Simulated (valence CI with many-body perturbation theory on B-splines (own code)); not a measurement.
Db XXV: electric-dipole lines

Method: valence CI with perturbative core correlation (CI+MBPT): three valence electrons over a frozen Dirac-Fock core [Xe] 4f14 5d10, a basis of 7 s, 7 p, 7 d, 7 f, 4 g, 2 h functions for each j, with the one-electron correlation potential Σ1 (screened to all orders), the two-electron term Σ2, the three-electron term Σ3, Breit, model QED; selected single and double excitations, second order for the rest, scaled by the run's own slope (own B-spline code, finite nucleus).

No measured spectrum was set against this ion. As an estimate, terms of the open shell hold to a few per cent of their energy, and close levels can change places; configurations with another count of f electrons can be misplaced by thousands of cm⁻¹. Excitations out of the core, of the other parity, are not computed and may begin above about 134 eV (a cautious bound); beyond it only levels of the ground parity were kept, without lifetimes. The start configuration was taken from a lighter ion of the sequence.

Lines 1 to 50 of 521 in falling wavelength, among levels below 134.42 eV, chosen from the strongest by gf and those to the six lowest levels. Wavelengths and rates use the calculated energies, so an error of 2000 cm⁻¹ moves a line at 371.1 Å by 0.74 % and its rate by three times that or more. Electric multipoles are in the length gauge, E1 and E2 with the static RPA response of the core. Weak lines are less certain than strong ones. Lines between different terms over intervals too small for the method are left out, as are lines whose strength nearly cancels. Where a level lies close to another of its J and parity, the split of strength between their lines is uncertain. The highest levels of a list are the least certain.

Levels are named by their leading jj configuration (3d3/2^4 stands for four electrons in 3d with j = 3/2), which in mixed levels can hold well under half, so a name can repeat and another be missing. Letters in brackets count levels of one name in rising energy.

| λ vac (Å) | Upper | Lower | A (s⁻¹) | S (a.u.) with core polarisation | S without |
| --- | --- | --- | --- | --- | --- |
| 371.1 | (5f5/2 6s 6p1/2) J=7/2 | (5f7/2 6s^2) J=7/2 | 4.72e+07 | 9.53e-03 | 1.42e-02 |
| 361.2 | (5f5/2 6s 6p1/2) J=5/2 [b] | (5f7/2 6s^2) J=7/2 | 4.41e+07 | 6.16e-03 | 9.15e-03 |
| 343.8 | (5f5/2 6s 6p1/2) J=5/2 [a] | (5f5/2 6s^2) J=5/2 | 4.74e+08 | 5.71e-02 | 8.50e-02 |
| 338.5 | (5f7/2 6s 6p1/2) J=7/2 [a] | (5f7/2 6s^2) J=7/2 | 4.24e+08 | 6.49e-02 | 9.66e-02 |
| 334.3 | (5f7/2 6p1/2 6p3/2) J=9/2 [a] | (5f7/2 6s 6p3/2) J=9/2 [b] | 1.42e+09 | 2.61e-01 | 3.91e-01 |
| 333.7 | (5f7/2 6p1/2 6p3/2) J=7/2 [b] | (5f7/2 6s 6p3/2) J=5/2 [b] | 7.05e+08 | 1.03e-01 | 1.59e-01 |
| 331.8 | (5f5/2 6p1/2 6p3/2) J=7/2 [a] | (5f5/2 6s 6p3/2) J=5/2 [b] | 1.56e+09 | 2.25e-01 | 3.43e-01 |
| 328.2 | (5f5/2 6p1/2 6p3/2) J=9/2 | (5f5/2 6s 6p3/2) J=7/2 [b] | 1.97e+09 | 3.43e-01 | 5.25e-01 |
| 326.3 | (5f7/2 6p1/2 6p3/2) J=5/2 [a] | (5f7/2 6s 6p3/2) J=7/2 [b] | 1.24e+09 | 1.28e-01 | 1.94e-01 |
| 326.2 | (5f7/2 6p1/2 6p3/2) J=9/2 [b] | (5f7/2 6s 6p3/2) J=9/2 [b] | 8.28e+08 | 1.42e-01 | 2.19e-01 |
| 325.5 | (5f5/2 6p1/2 6p3/2) J=9/2 | (5f7/2 6s 6p3/2) J=7/2 [a] | 1.45e+09 | 2.47e-01 | 3.76e-01 |
| 322.4 | (5f5/2 6p1/2 6p3/2) J=7/2 [b] | (5f5/2 6s 6p3/2) J=7/2 [b] | 1.08e+09 | 1.42e-01 | 2.16e-01 |
| 322.1 | (5f5/2 5f7/2 6p1/2) J=9/2 [a] | (5f5/2 5f7/2 6s) J=7/2 [b] | 1.47e+09 | 2.43e-01 | 3.57e-01 |
| 321.9 | (5f7/2 6p1/2 6p3/2) J=11/2 | (5f7/2 6s 6p3/2) J=9/2 [b] | 3.67e+09 | 7.26e-01 | 1.11e+00 |
| 321.3 | (5f5/2 6p1/2 6p3/2) J=3/2 [a] | (5f5/2 6s 6p3/2) J=5/2 [b] | 1.62e+09 | 1.06e-01 | 1.59e-01 |
| 321.2 | (5f5/2 6p1/2 6p3/2) J=3/2 [b] | (5f5/2 6s 6p3/2) J=3/2 [b] | 2.46e+09 | 1.61e-01 | 2.46e-01 |
| 320.9 | (5f5/2 6s 6p1/2) J=7/2 | (5f5/2 6s^2) J=5/2 | 5.15e+09 | 6.72e-01 | 9.98e-01 |
| 320.0 | (5f7/2 6p1/2 6p3/2) J=7/2 [b] | (5f7/2 6s 6p3/2) J=7/2 [b] | 1.92e+09 | 2.48e-01 | 3.81e-01 |
| 319.8 | (5f5/2 6p1/2 6p3/2) J=7/2 [b] | (5f7/2 6s 6p3/2) J=7/2 [a] | 1.20e+09 | 1.55e-01 | 2.34e-01 |
| 319.4 | (5f5/2^2 6p1/2) J=9/2 | (5f5/2^2 6s) J=9/2 | 4.47e+09 | 7.20e-01 | 1.06e+00 |
| 318.5 | (5f5/2 5f7/2 6p1/2) J=11/2 [a] | (5f5/2 5f7/2 6s) J=9/2 [b] | 2.40e+09 | 4.59e-01 | 6.74e-01 |
| 318.3 | (5f7/2 6p1/2 6p3/2) J=9/2 [b] | (5f7/2 6s 6p3/2) J=7/2 [b] | 2.91e+09 | 4.64e-01 | 7.06e-01 |
| 317.1 | (5f7/2 6p1/2 6p3/2) J=3/2 | (5f7/2 6s 6p3/2) J=5/2 [b] | 4.32e+09 | 2.72e-01 | 4.15e-01 |
| 316.9 | (6s 6p1/2 6p3/2) J=5/2 | (6s^2 6p3/2) J=3/2 | 4.23e+09 | 3.98e-01 | 6.10e-01 |
| 316.4 | (5f7/2 6s 6p1/2) J=9/2 | (5f7/2 6s^2) J=7/2 | 5.31e+09 | 8.30e-01 | 1.23e+00 |
| 316.1 | (5f7/2 6p1/2 6p3/2) J=5/2 [b] | (5f7/2 6s 6p3/2) J=5/2 [b] | 3.28e+09 | 3.07e-01 | 4.66e-01 |
| 315.9 | (5f5/2 5f7/2 6p1/2) J=7/2 [a] | (5f5/2 5f7/2 6s) J=5/2 [a] | 2.80e+09 | 3.48e-01 | 5.12e-01 |
| 315.4 | (5f5/2 6p1/2 6p3/2) J=5/2 [b] | (5f5/2 6s 6p3/2) J=5/2 [b] | 2.60e+09 | 2.41e-01 | 3.68e-01 |
| 315.1 | (5f5/2 6s 6p1/2) J=3/2 | (5f5/2 6s^2) J=5/2 | 5.17e+09 | 3.19e-01 | 4.75e-01 |
| 314.7 | (5f5/2 5f7/2 6p1/2) J=5/2 [a] | (5f5/2 5f7/2 6s) J=7/2 [b] | 2.43e+09 | 2.25e-01 | 3.32e-01 |
| 314.4 | (5f5/2 5f7/2 6p1/2) J=7/2 [a] | (5f5/2 5f7/2 6s) J=9/2 [b] | 2.45e+09 | 3.01e-01 | 4.45e-01 |
| 314.3 | (5f5/2 6p1/2 6p3/2) J=1/2 | (5f5/2 6s 6p3/2) J=3/2 [b] | 4.04e+09 | 1.24e-01 | 1.89e-01 |
| 314.2 | (5f5/2^2 6p1/2) J=5/2 | (5f5/2^2 6s) J=5/2 | 5.00e+09 | 4.59e-01 | 6.77e-01 |
| 314.1 | (5f5/2 5f7/2 6p1/2) J=1/2 | (5f5/2 5f7/2 6s) J=3/2 [b] | 6.35e+09 | 1.94e-01 | 2.87e-01 |
| 314.1 | (5f5/2 5f7/2 6p1/2) J=13/2 | (5f5/2 5f7/2 6s) J=11/2 [b] | 6.15e+09 | 1.32e+00 | 1.93e+00 |
| 314.0 | (5f7/2^2 6p1/2) J=7/2 | (5f7/2^2 6s) J=7/2 | 2.79e+09 | 3.41e-01 | 5.03e-01 |
| 313.5 | (5f5/2 6s 6p1/2) J=5/2 [b] | (5f5/2 6s^2) J=5/2 | 5.74e+09 | 5.23e-01 | 7.80e-01 |
| 312.6 | (5f7/2^2 6p1/2) J=3/2 | (5f7/2^2 6s) J=3/2 | 1.82e+09 | 1.10e-01 | 1.61e-01 |
| 312.6 | (5f7/2^2 6p1/2) J=11/2 | (5f7/2^2 6s) J=11/2 | 3.68e+09 | 6.65e-01 | 9.82e-01 |
| 312.2 | (5f5/2 5f7/2 6p1/2) J=5/2 [a] | (5f5/2 5f7/2 6s) J=5/2 [a] | 2.87e+09 | 2.59e-01 | 3.81e-01 |
| 312.1 | (5f5/2 5f7/2 6p1/2) J=5/2 [b] | (5f5/2 5f7/2 6s) J=3/2 [b] | 1.94e+09 | 1.75e-01 | 2.57e-01 |
| 311.9 | (5f7/2 6s 6p1/2) J=5/2 | (5f7/2 6s^2) J=7/2 | 5.52e+09 | 4.96e-01 | 7.38e-01 |
| 311.4 | (5f5/2^2 6p1/2) J=9/2 | (5f5/2^2 6s) J=7/2 | 6.99e+09 | 1.04e+00 | 1.53e+00 |
| 311.0 | (5f5/2 5f7/2 6p1/2) J=3/2 [a] | (5f5/2 5f7/2 6s) J=5/2 [b] | 7.53e+09 | 4.47e-01 | 6.60e-01 |
| 310.9 | (5f5/2 5f7/2 6p1/2) J=3/2 [a] | (5f5/2 5f7/2 6s) J=3/2 [a] | 2.77e+09 | 1.64e-01 | 2.42e-01 |
| 310.5 | (5f5/2 5f7/2 6p1/2) J=9/2 [a] | (5f5/2 5f7/2 6s) J=7/2 [a] | 5.50e+08 | 8.13e-02 | 1.19e-01 |
| 310.4 | (5f7/2 6s 6p1/2) J=7/2 [b] | (5f7/2 6s^2) J=7/2 | 6.23e+09 | 7.36e-01 | 1.10e+00 |
| 309.8 | (5f5/2 5f7/2 6p1/2) J=3/2 [b] | (5f5/2 5f7/2 6s) J=1/2 | 3.79e+09 | 2.22e-01 | 3.27e-01 |
| 309.7 | (5f7/2^2 6p1/2) J=5/2 | (5f7/2^2 6s) J=3/2 | 6.30e+09 | 5.55e-01 | 8.17e-01 |
| 309.7 | (5f5/2 5f7/2 6p1/2) J=11/2 [b] | (5f5/2 5f7/2 6s) J=11/2 [b] | 3.77e+09 | 6.64e-01 | 9.80e-01 |

Run time: the calculation behind this took 1.8 min (wall time) on one thread of Intel Xeon at 2.3 GHz. The host was shared, so the time is rough.
